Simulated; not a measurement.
Values are calculated unless marked as measured or tabulated.
All-electron atom: the silicon ion Si11+ in [He] 2s1. Code: a radial shooting solver on a logarithmic mesh with Libxc functionals. Model: non-relativistic Kohn-Sham, LDA (Slater exchange, Perdew-Wang correlation), spin-unpolarised, spherical densities, point nucleus; without spin polarisation the odd electron is poorly described.

Normalised radial functions P(r) = r R(r), r in bohr:

r	1s	2s
0.004781	0.4553	0.1483
0.005263	0.4978	0.1621
0.005793	0.5439	0.1771
0.006428	0.5982	0.1948
0.007075	0.6525	0.2124
0.007788	0.7112	0.2314
0.008573	0.7743	0.2519
0.009437	0.8421	0.2739
0.01039	0.9147	0.2973
0.01143	0.9922	0.3224
0.01259	1.0748	0.3490
0.01385	1.1623	0.3771
0.01525	1.2548	0.4067
0.01692	1.3602	0.4403
0.01863	1.4621	0.4725
0.0205	1.5679	0.5058
0.02257	1.6769	0.5398
0.02484	1.7884	0.5740
0.02735	1.9013	0.6081
0.0301	2.0142	0.6415
0.03314	2.1258	0.6734
0.03648	2.2341	0.7031
0.04015	2.3372	0.7294
0.0442	2.4327	0.7514
0.04904	2.5246	0.7686
0.05398	2.5959	0.7769
0.05942	2.6513	0.7763
0.06541	2.6879	0.7650
0.072	2.7029	0.7413
0.07925	2.6939	0.7034
0.08724	2.6588	0.6495
0.09603	2.5960	0.5781
0.1057	2.5051	0.4879
0.1164	2.3862	0.3782
0.1291	2.2275	0.2371
0.1421	2.0566	0.0869
0.1564	1.8662	-0.0806
0.1722	1.6616	-0.2628
0.1895	1.4489	-0.4554
0.2086	1.2348	-0.6532
0.2297	1.0263	-0.8495
0.2528	0.8297	-1.0367
0.2783	0.6508	-1.2065
0.3063	0.4937	-1.3502
0.3372	0.3611	-1.4597
0.3741	0.2459	-1.5315
0.4118	0.1646	-1.5493
0.4533	0.1049	-1.5187
0.499	0.0633	-1.4411
0.5493	0.0360	-1.3220
0.6046	0.0192	-1.1700
0.6656	0.0095	-0.9966
0.7326	0.0044	-0.8148
0.8064	0.0018	-0.6372
0.8877	0.0007	-0.4749
0.985	0.0002	-0.3256
1.084	0.0001	-0.2164
1.193	0.0000	-0.1352
1.314	0.0000	-0.0788
1.446	0.0000	-0.0427
1.592	0.0000	-0.0213

1s: eigenvalue -2267.8 eV, 0 radial nodes, <r> = 0.111 bohr, 90 % of the charge inside 0.198 bohr. 2s: eigenvalue -496.85 eV, 1 radial node at r = 0.150 bohr, <r> = 0.472 bohr, 90 % of the charge inside 0.721 bohr.

The run behind this took 0.02 s of wall time on one thread (processor not recorded).
